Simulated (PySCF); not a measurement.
fluoronium with 1 HF (F2H3), SMILES F.[FH2+] (of its parts, which are bonded in the computed structure), charge +1, multiplicity 1. Geometry optimised at PBE-D3(BJ)/def2-TZVP.

Calculation: PBE-D3(BJ)/def2-TZVP (PySCF 2.14.0).

Harmonic wavenumbers (cm⁻¹): 104, 451, 561, 769, 889, 1415, 1767, 3629, 3639. Rotational constants (GHz): 378.9, 8.903, 8.698; symmetry number 2.

**Question.** Work out the zero-point energy and the ideal-gas rigid-rotor harmonic-oscillator thermochemistry at 298.15 K and 1 atm.

**Answer.** ZPE = ½ Σ hcν = ½ × 13224 cm⁻¹ = 79.10 kJ/mol. H − E(el) = 92.50 kJ/mol. Entropy in J/(mol K): translation 155.07, rotation 77.64, vibration 21.33, total 254.03. G − E(el) = 16.76 kJ/mol. Cp = 57.39 J/(mol K). Modes under 150 cm⁻¹ make the vibrational entropy uncertain.
